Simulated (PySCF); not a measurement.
These are TPSSh-D3(BJ)/def2-TZVP // B3LYP-D3(BJ)/def2-TZVP (PySCF) values and carry that method's errors.

```python
import json, numpy as np
from pyscf import gto, dft
from fastk import lowrank_exchange
atoms = """
C     -1.400339    -0.065764     0.489716
Al     0.220511     1.039443     0.231344
N      1.766127     0.164847     0.065516
H     -1.283147    -0.680324     1.387632
H     -2.311053     0.523779     0.596115
H     -1.524863    -0.738365    -0.364593
H      1.865667    -0.840628     0.095224
H      2.667105     0.597016    -0.068567
"""
def scf(charge, spin, dm0=None):
    mol = gto.M(atom=atoms, basis='def2-tzvp', ecp={}, charge=charge, spin=spin, verbose=4, max_memory=5040)
    mf = dft.KS(mol, xc='tpssh').density_fit(auxbasis="def2-universal-jkfit")
    mf.disp = 'd3bj'
    mf.grids.level = 3
    mf.conv_tol = 1e-8
    mf.max_cycle = 60
    mf.kernel(dm0)
    if not mf.converged:
        mf = mf.newton().run(mf.mo_coeff, mf.mo_occ).undo_soscf()
    return mf
mf = scf(0, 1)
lowrank_exchange(mf)  # same exchange matrices as the stock routine, built faster for response steps
mo, _, stable, _ = mf.stability(return_status=True)
if not stable:
    mf.kernel(mf.make_rdm1(mo, mf.mo_occ))
e, occ = np.ravel(mf.mo_energy), np.ravel(mf.mo_occ)
ev = 27.211386245988
occupied, empty = np.sort(e[occ > 0]) * ev, np.sort(e[occ == 0]) * ev
print("highest occupied levels (eV):", np.round(occupied[-6:], 3))
print("lowest empty levels (eV):", np.round(empty[:6], 3))
res = dict(converged=bool(mf.converged), energy=mf.e_tot, dispersion=float(mf.get_dispersion()) if mf.do_disp() else 0.0, nlc=bool(mf.do_nlc()), nao=mf.mol.nao, cycles=mf.cycles,
           occupied=occupied[-8:].tolist(), empty=empty[:8].tolist(), dipole=mf.dip_moment().tolist(), s2=float(mf.spin_square()[0]),
           mulliken=mf.mulliken_pop(verbose=3)[1].tolist(), meta_lowdin=mf.mulliken_meta(verbose=3)[1].tolist())
res["spin_pop"] = mf.mulliken_spin_pop(verbose=3)[1].tolist()
json.dump(res, open("result.json", "w"))
```

Output (fastk is a local helper that only speeds up exchange builds; the second block of atomic charges is the meta-Löwdin one):

```
nuclear repulsion = 91.1054915396899
number of shells = 55
number of NR pGTOs = 195
number of NR cGTOs = 129
basis = def2-tzvp
ecp = {}

******** <class 'pyscf.df.df_jk.DFUKS'> ********
method = DFUKS
initial guess = minao
damping factor = 0
level_shift factor = 0
DIIS = <class 'pyscf.scf.diis.CDIIS'>
diis_start_cycle = 1
diis_space = 8
diis_damp = 0
SCF conv_tol = 1e-08
SCF conv_tol_grad = None
SCF max_cycles = 60
direct_scf = False
number electrons alpha = 16  beta = 15
XC library pyscf.dft.libxc version 7.1.2
    S. Lehtola, C. Steigemann, M. J. T. Oliveira, and M. A. L. Marques,  SoftwareX 7, 1–5 (2018)
XC functionals = tpssh
    V. N. Staroverov, G. E. Scuseria, J. Tao, and J. P. Perdew,  J. Chem. Phys. 119, 12129 (2003)
radial grids:
    Treutler-Ahlrichs [JCP 102, 346 (1995); DOI:10.1063/1.469408] (M4) radial grids

becke partition: Becke, JCP 88, 2547 (1988); DOI:10.1063/1.454033
grids dens level: 3
symmetrized grids: False
small_rho_cutoff = 0
tot grids = 96240
******** <class 'pyscf.df.df.DF'> ********
auxbasis = def2-universal-jkfit
Calc dispersion correction with DFTD3.
Parameters: xc=tpssh, version=d3bj, atm=False
init E= -338.282883881594
  alpha nocc = 16  HOMO = -0.15982875059618  LUMO = -0.0562990057800619
  beta  nocc = 15  HOMO = -0.32630695429501  LUMO = -0.15982875059618

WARN: HOMO -0.15982875059618 >= LUMO -0.15982875059618

cycle= 1 E= -338.253493692129  delta_E= 0.0294  |g|= 0.483  |ddm|= 1.53
  alpha nocc = 16  HOMO = -0.125907867194208  LUMO = 0.0143957389892222
  beta  nocc = 15  HOMO = -0.116878846540019  LUMO = -0.0867240572869427
  HOMO = -0.11687884654  LUMO = -0.0867240572869  gap/eV = 0.82055
cycle= 2 E= -337.970523135514  delta_E= 0.283  |g|= 0.866  |ddm|= 0.959
  alpha nocc = 16  HOMO = -0.163815232621094  LUMO = -0.0090243515059857
  beta  nocc = 15  HOMO = -0.263854731176322  LUMO = -0.0901767907212481
  HOMO = -0.163815232621  LUMO = -0.0901767907212  gap/eV = 2.00380
cycle= 3 E= -338.36100915683  delta_E= -0.39  |g|= 0.113  |ddm|= 0.646
  alpha nocc = 16  HOMO = -0.174054750309029  LUMO = -0.0115849102213943
  beta  nocc = 15  HOMO = -0.238154113796536  LUMO = -0.09679198259402
  HOMO = -0.174054750309  LUMO = -0.096791982594  gap/eV = 2.10243
cycle= 4 E= -338.366840908351  delta_E= -0.00583  |g|= 0.0486  |ddm|= 0.121
  alpha nocc = 16  HOMO = -0.174875484155372  LUMO = -0.0111773380713949
  beta  nocc = 15  HOMO = -0.239791445380714  LUMO = -0.0975763534306822
  HOMO = -0.174875484155  LUMO = -0.0975763534307  gap/eV = 2.10342
cycle= 5 E= -338.368040587401  delta_E= -0.0012  |g|= 0.00836  |ddm|= 0.0486
  alpha nocc = 16  HOMO = -0.173221104861064  LUMO = -0.00980175762994051
  beta  nocc = 15  HOMO = -0.239714852558382  LUMO = -0.0951211582866094
  HOMO = -0.173221104861  LUMO = -0.0951211582866  gap/eV = 2.12521
cycle= 6 E= -338.368087062683  delta_E= -4.65e-05  |g|= 0.00186  |ddm|= 0.0109
  alpha nocc = 16  HOMO = -0.1734368953508  LUMO = -0.0100845242749834
  beta  nocc = 15  HOMO = -0.240319372465397  LUMO = -0.0955078805294391
  HOMO = -0.173436895351  LUMO = -0.0955078805294  gap/eV = 2.12056
cycle= 7 E= -338.368089131429  delta_E= -2.07e-06  |g|= 0.000447  |ddm|= 0.00316
  alpha nocc = 16  HOMO = -0.173373820171765  LUMO = -0.0100625739727249
  beta  nocc = 15  HOMO = -0.240269507137061  LUMO = -0.0955022609550262
  HOMO = -0.173373820172  LUMO = -0.095502260955  gap/eV = 2.11899
cycle= 8 E= -338.368089248121  delta_E= -1.17e-07  |g|= 0.000122  |ddm|= 0.000617
  alpha nocc = 16  HOMO = -0.173381744024336  LUMO = -0.0100760537446796
  beta  nocc = 15  HOMO = -0.240223465877872  LUMO = -0.0955178835736845
  HOMO = -0.173381744024  LUMO = -0.0955178835737  gap/eV = 2.11878
cycle= 9 E= -338.368089265736  delta_E= -1.76e-08  |g|= 3.43e-05  |ddm|= 0.000221
  alpha nocc = 16  HOMO = -0.173376408890718  LUMO = -0.0100731662348892
  beta  nocc = 15  HOMO = -0.240213764375401  LUMO = -0.0955099533564621
  HOMO = -0.173376408891  LUMO = -0.0955099533565  gap/eV = 2.11885
cycle= 10 E= -338.368089267848  delta_E= -2.11e-09  |g|= 1.46e-05  |ddm|= 7.78e-05
  alpha nocc = 16  HOMO = -0.173378714240698  LUMO = -0.0100759407980888
  beta  nocc = 15  HOMO = -0.240213449097556  LUMO = -0.0955124747184115
  HOMO = -0.173378714241  LUMO = -0.0955124747184  gap/eV = 2.11885
Extra cycle  E= -338.368089268025  delta_E= -1.76e-10  |g|= 9.85e-06  |ddm|= 2.34e-05
converged SCF energy = -338.368089268025  <S^2> = 0.75243208  2S+1 = 2.0024306
uhf_internal: lowest eigs of H = [0.21056998 0.24745683 0.29831838]
<class 'pyscf.df.df_jk.DFUKS'> wavefunction is stable in the internal stability analysis
highest occupied levels (eV): [-10.124  -8.056  -7.655  -6.545  -6.537  -4.718]
lowest empty levels (eV): [-2.599 -0.96  -0.274  0.581  0.728  0.804]
Calc dispersion correction with DFTD3.
Parameters: xc=tpssh, version=d3bj, atm=False
Dipole moment(X, Y, Z, Debye):  0.56126, -0.67536, -0.04188
 ** Mulliken atomic charges   ( Nelec_alpha | Nelec_beta ) **
charge of  0C =     -0.57244  (     3.33245      3.23999 )
charge of  1Al =      0.36234  (     6.75471      5.88295 )
charge of  2N =     -0.65436  (     3.82703      3.82733 )
charge of  3H =      0.12881  (     0.44099      0.43020 )
charge of  4H =      0.13960  (     0.42769      0.43271 )
charge of  5H =      0.12888  (     0.44086      0.43026 )
charge of  6H =      0.22746  (     0.39773      0.37481 )
charge of  7H =      0.23971  (     0.37854      0.38174 )
 ** Mulliken pop alpha/beta on meta-lowdin orthogonal AOs **
 ** Mulliken atomic charges   ( Nelec_alpha | Nelec_beta ) **
charge of  0C =     -0.62880  (     3.37074      3.25806 )
charge of  1Al =      0.53558  (     6.65397      5.81046 )
charge of  2N =     -0.72425  (     3.86716      3.85708 )
charge of  3H =      0.12036  (     0.44431      0.43533 )
charge of  4H =      0.12283  (     0.43634      0.44083 )
charge of  5H =      0.12051  (     0.44409      0.43540 )
charge of  6H =      0.22305  (     0.39956      0.37739 )
charge of  7H =      0.23072  (     0.38382      0.38546 )
 ** Mulliken Spin Density (per atom)  **
spin density of  0 C =      0.09246
spin density of  1 Al =      0.87176
spin density of  2 N =     -0.00030
spin density of  3 H =      0.01080
spin density of  4 H =     -0.00502
spin density of  5 H =      0.01060
spin density of  6 H =      0.02292
spin density of  7 H =     -0.00320
```

Cost: about 2.4 core-minutes (a rough figure).
